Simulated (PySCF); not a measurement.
# Static response to an electric field

Compound: C3H12Si2.
SMILES with atom numbers: `[CH3:1][SiH2:2][CH2:3][CH2:4][SiH3:5]` (hydrogens: H6, H7, H8 on C1; H9, H10 on Si2; H11, H12 on C3; H13, H14 on C4; H15, H16, H17 on Si5)

Structure used (GFN2-xTB, normal-mode sample at 300 K), in Å, numbered top down from 1:
```xyz
17
C3H12Si2 angstrom
C      2.525    0.421   -0.288
Si     1.540   -0.958    0.606
C     -0.349   -0.546    0.793
C     -0.969   -0.086   -0.524
Si    -2.719    0.753   -0.222
H      3.535    0.156   -0.490
H      1.935    0.840   -1.119
H      2.522    1.360    0.307
H      2.380   -1.301    1.775
H      1.586   -2.035   -0.403
H     -0.977   -1.444    1.154
H     -0.366    0.170    1.597
H     -0.473    0.620   -1.139
H     -1.089   -0.975   -1.214
H     -3.726   -0.462   -0.116
H     -2.846    1.751    0.827
H     -2.933    1.259   -1.660
```

Level: B3LYP/def2-SVPD (PySCF), static field, nuclei fixed, core orbitals frozen in the response. The polarisability tensor in these axes (au):

```
x   118.54  -6.71   3.60
y    -6.71  91.07  -4.41
z     3.60  -4.41  87.91
```

**Question.** Diagonalise the tensor; give its mean and Δα, where Δα² is half the sum of the squared differences of the eigenvalues.

**Answer.** Principal values 84.78, 92.02 and 120.72 au; mean 99.17 au = 14.70 Å³ = 16.35 × 10⁻⁴⁰ C²·m²/J; Δα = 32.92 au (33 % of the mean).

**Question.** What is the dipole moment, and where does it point?

**Answer.** (-0.08, 0.81, 0.67) D, 1.06 D in size, pointing from the negative to the positive side. Measured along this direction, the outermost atoms are H10 at the negative end and H16 at the positive end.

**Question.** In TDDFT the mean static polarisability is Σ f/ω² over all singlet excitations (ω in hartree). How much of it do the 5 lowest give? Their energies (eV) and oscillator strengths: 6.25, 0.0080; 6.80, 0.0041; 7.01, 0.1833; 7.18, 0.0470; 7.23, 0.1344.

**Answer.** They add up to 5.56 au, 5.6 % of the 99.17 au; the largest single term is 2.76 au, from the state at 7.01 eV. Terms in order: 0.15, 0.07, 2.76, 0.67, 1.90 au. Higher excitations give the rest. The strengths listed sum to 0.377.

**Question.** Rayleigh depolarisation ratio (linearly polarised light, static tensor)?

**Answer.** ρ = 3Δα²/(45ᾱ² + 4Δα²) = 3251.5/(442590 + 4335.3) = 0.00728.

**Question.** What molar refraction does this α imply?

**Answer.** Lorentz–Lorenz: R = (4π/3)N_A α = 2.5225 cm³/(mol·Å³) × 14.70 Å³ = 37.1 cm³/mol, in the limit of long wavelengths.

**Question.** Find the Langevin capture rate constant for O2+ (31.990 u) meeting this molecule (104.048 u), k = 2.342 × 10⁻⁹ cm³/s × √(α in Å³ / reduced mass in u).

**Answer.** The reduced mass is 24.47 u, so k = 1.82 × 10⁻⁹ cm³/s. The formula leaves out the permanent dipole, which adds to the capture rate.

The geometry is no minimum: it is one classical normal-mode sample at 300 K about the GFN2-xTB minimum, 0.85 eV above it at that level.

Cost: the TDDFT B3LYP/def2-SVPD run behind this (17 atoms in its input) took 33 s on one thread (processor not recorded).
